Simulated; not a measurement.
All-electron atom: Ar5+ in [He] 2s2 2p5 3s2 3p2 (not the ground configuration). Method: Dirac Kohn-Sham, BLYP, spin-unpolarised, spherical densities, finite nucleus; open shells fill j = l - 1/2 first; Fermi nuclear charge, rms radius 3.4274 fm; computed with a radial shooting solver on a logarithmic mesh with Libxc functionals.

Spin-orbit splittings of the eigenvalues, e(l+1/2) - e(l-1/2), with zeta = 2 splitting/(2l+1) and mean radii in bohr:

| shell | occ. | splitting (eV) | zeta (eV) | <r> j=l-1/2 | <r> j=l+1/2 |
|---|---|---|---|---|---|
| 2p | 5 | 2.400 | 1.600 | 0.3621 | 0.3644 |
| 3p | 2 | 0.3456 | 0.2304 | 1.217 | 1.222 |
| 3d | 0 | 0.03811 | 0.01524 | 1.270 | 1.271 |

The calculation behind this needed 0.08 s (wall time) on one thread (processor not recorded).
